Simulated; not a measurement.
Species: the bromine ion Br+. Configuration: [Ar] 3d10 4s2 4p4 (the NIST ground configuration). Method: Dirac Kohn-Sham, PBE, spin-unpolarised, spherical densities, finite nucleus; open shells fill j = l - 1/2 first; Fermi nuclear charge, rms radius 4.1629 fm; computed with a radial shooting solver on a logarithmic mesh with Libxc functionals.

Normalised radial functions P(r) = r R(r) (large component), r in bohr:

r,3p3/2,3d5/2
0.002819,0.0038,0.0000
0.003204,0.0049,0.0000
0.00367,0.0064,0.0000
0.004205,0.0083,0.0001
0.004817,0.0107,0.0001
0.005475,0.0136,0.0001
0.006273,0.0176,0.0002
0.007187,0.0227,0.0002
0.008168,0.0288,0.0004
0.009358,0.0369,0.0005
0.01072,0.0472,0.0008
0.01228,0.0601,0.0011
0.01396,0.0752,0.0016
0.01599,0.0951,0.0024
0.01832,0.1196,0.0035
0.02099,0.1494,0.0051
0.02386,0.1832,0.0073
0.02734,0.2257,0.0105
0.03132,0.2756,0.0151
0.03588,0.3331,0.0216
0.04078,0.3938,0.0301
0.04672,0.4640,0.0424
0.05353,0.5381,0.0593
0.06084,0.6080,0.0806
0.0697,0.6773,0.1106
0.07986,0.7344,0.1499
0.09149,0.7703,0.2006
0.104,0.7754,0.2604
0.1191,0.7399,0.3383
0.1365,0.6522,0.4319
0.1564,0.5053,0.5407
0.1777,0.3111,0.6553
0.2036,0.0503,0.7860
0.2333,-0.2528,0.9194
0.2651,-0.5560,1.0396
0.3038,-0.8686,1.1521
0.348,-1.1383,1.2378
0.3987,-1.3334,1.2865
0.4532,-1.4286,1.2918
0.5192,-1.4273,1.2519
0.5948,-1.3282,1.1676
0.6815,-1.1531,1.0462
0.7745,-0.9467,0.9080
0.8874,-0.7153,0.7478
1.017,-0.5003,0.5871
1.165,-0.3222,0.4378
1.324,-0.1962,0.3157
1.517,-0.1052,0.2099
1.738,-0.0505,0.1300
1.975,-0.0225,0.0770
2.263,-0.0084,0.0404
2.592,-0.0026,0.0192
2.97,-0.0007,0.0081
3.375,-0.0002,0.0032
3.867,0.0000,0.0010
4.43,0.0000,0.0003
5.076,0.0000,0.0001
5.769,0.0000,0.0000
6.609,0.0000,0.0000

3p3/2: eigenvalue -182.31 eV, 1 radial node at r = 0.208 bohr, <r> = 0.567 bohr, 90 % of the charge inside 0.866 bohr. 3d5/2: eigenvalue -77.340 eV, 0 radial nodes, <r> = 0.592 bohr, 90 % of the charge inside 0.975 bohr.

Timing: the run behind this took 0.13 s of wall time on one thread (processor not recorded).
